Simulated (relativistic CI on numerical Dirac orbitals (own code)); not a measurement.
**Line list: Forbidden lines, Md LXXXVIII**

Method of calculation: Dirac-Coulomb-Breit CI, separate exchange-only KLI orbitals for each configuration, a model potential for QED, unscaled Slater integrals (own radial code, finite nucleus).

Configurations in the expansion (outside the closed core [Ne]): 3s2 3p2, 3s2 3p 3d, 3s 3p3, 3s2 3d2, 3p4, 3s 3p2 3d, 3p2 3d2, 3s 3p 3d2, 3p3 3d, 3s2 3d 4s, 3s2 3d 4p, 3s2 3p 4s, 3s 3p 3d 4s, 3s2 3p 4p, 3p3 4s, 3s 3p 3d 4p, 3s2 3p 4d, 3p3 4p, 3s2 3p 4f, 3s 3p2 4s, 3p2 3d 4s, 3s 3p2 4p, 3p2 3d 4p, 3s 3p2 4d, 3s 3p2 4f, 3s2 4s2, 3s2 3p 5s, 3s2 4s 4p, 3s2 3p 5p, 3s2 3p 5d, 3s2 3p 5f, 3s2 4p2, 3s2 3p 5g, 3s 3p 4s2, 3s 3p 4s 4p, 3s 3p2 5s. Levels of other configurations are missing.

```tsv
λ vac (Å)	Lower	Upper	Type	A (s⁻¹)	gf	Branching (%)
5.2470	3s 3p2 3d 3D_2 [9]	3p2 3d2 3P_0 [85]	E2	2.50e+10	1.03e-04	5.2
5.3387	3s 3p2 3d 3D_2 [9]	3p2 3d2 3F_2 [78]	E2	1.59e+10	3.39e-04	3.5
5.3575	3s2 3p2 3P_0 [1]	3s 3p2 3d 3D_2 [9]	E2	8.19e+09	1.76e-04	6.1
5.4084	3s2 3p2 1D_2 [3]	3s 3p2 3d 3G_4 [30]	E2	6.37e+09	2.51e-04	3.8
7.1407	3s2 3p2 3P_1 [2]	3s2 3p2 1S_0 [15]	M1	4.25e+10	3.25e-04	46.4
7.1918	3s2 3p2 1D_2 [3]	3s2 3p2 1S_0 [15]	E2	5.75e+09	4.46e-05	6.3
7.2680	3s2 3p2 3P_1 [2]	3s2 3p2 3P_2 [14]	M1	2.04e+10	8.09e-04	17.6
7.3209	3s2 3p2 1D_2 [3]	3s2 3p2 3P_2 [14]	E2	3.76e+09	1.51e-04	3.2
7.3209	3s2 3p2 1D_2 [3]	3s2 3p2 3P_2 [14]	M1	2.04e+10	8.19e-04	17.6
7.3252	3s2 3p2 3P_0 [1]	3s2 3p2 1D_2 [3]	E2	2.13e+09	8.57e-05	100.0
7.3789	3s2 3p2 3P_0 [1]	3s2 3p2 3P_1 [2]	M1	2.67e+10	6.54e-04	100.0
7.4179	3s2 3p 3d 3P°_2 [10]	3s2 3p 3d 3F°_4 [39]	E2	1.57e+09	1.17e-04	3.5
7.4354	3s2 3p 3d 3F°_3 [11]	3s2 3p 3d 3F°_4 [39]	M1	2.03e+10	1.52e-03	44.6
7.4985	3s 3p2 3d 3D_3 [12]	3s 3p2 3d 3G_5 [54]	E2	2.00e+09	1.85e-04	3.9
7.5419	3s 3p2 3d 3D_1 [8]	3s 3p2 3d 5D_0 [27]	M1	2.18e+10	1.86e-04	6.6
7.6574	3s 3p2 3d 3D_3 [12]	3s 3p2 3d 5D_4 [49]	M1	2.13e+10	1.68e-03	8.8
```

Terms are leading LS components. Brackets give the number of a level in order of energy, since labels repeat. The list gives strong lines, with weight on those to low levels, among the lowest 400 of 1108 levels, so that lines to higher ones, which can be the strongest, are missing. Levels whose partners in the same complex of configurations lie outside the list can be far off, and so can their lines. Rates are taken at the computed energies, electric ones in the length gauge.

At this charge energies of transitions that change n are usually good to better than 1 %, and those within a shell (Δn = 0) to a few per cent.

LS names give the leading component of a level, which can be under half, so a name can repeat, a term be missing and a line seem to break the LS rules.

Cost: the calculation behind this needed 1.9 s of wall time on one thread (processor not recorded).
